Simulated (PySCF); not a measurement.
cis-RuH2(CO)4, C4H2O4Ru (singlet state).
SMILES: `[H][Ru]([H])(<-[C-]#[O+])(<-[C-]#[O+])(<-[C-]#[O+])<-[C-]#[O+]`

The closed-shell ground state was solved at several levels (PySCF, density fitting, gas phase). Isolated species at its PBE0-D3(BJ)/def2-SVP geometry, gas phase. Atoms past krypton carry effective core potentials; spin–orbit coupling is left out.

| level | basis functions | total energy (Eh) | HOMO (eV) | LUMO (eV) | gap (eV) | dipole (D) |
| --- | --- | --- | --- | --- | --- | --- |
| CAM-B3LYP/def2-SVPD | 222 | -548.9628 | -9.63 | -0.18 | 9.45 | 0.80 |
| wB97X-D/pcSseg-1 (def2-TZVP on Ru) | 186 | -549.3585 | -10.15 | 0.54 | 10.69 | 0.77 |

Problem. Estimate the row for PBE0/pcSseg-1 (def2-TZVP on Ru), a basis of 186 functions; the other rows only guide the guess.

Solution. Total energy -548.9960 Eh, HOMO -8.41 eV, LUMO -1.26 eV, gap 7.15 eV, dipole 0.67 D.

Problem. Over all these levels, which gives the widest orbital gap and which the narrowest?

Solution. wB97X-D/pcSseg-1 (def2-TZVP on Ru) (range-separated hybrid) has the widest, 10.69 eV, and PBE0/pcSseg-1 (def2-TZVP on Ru) (global hybrid, 25 % exact exchange) the narrowest, 7.15 eV. The two share the basis. From the narrowest to the widest the HOMO moves by -1.74 eV and the LUMO by +1.80 eV.

Problem. How far do the dipole and the HOMO energy spread over the levels?

Solution. The dipole runs from 0.67 to 0.80 D (mean 0.75 D) and the HOMO from -10.15 to -8.41 eV.

Note: wB97X-D ran without an empirical dispersion term, which enters the total energy and its gradient alone.

Wall time of the runs with 11 atoms in the input: wB97X-D/pcSseg-1 Ru:def2-TZVP NMR shielding, 45 s; PBE0/pcSseg-1 Ru:def2-TZVP NMR shielding, 52 s; TDDFT CAM-B3LYP/def2-SVPD, 96 s. They ran on one thread of Intel Xeon Platinum 8259CL. Each time covers all that its run computed. The hosts were shared with other jobs, which can slow a run.
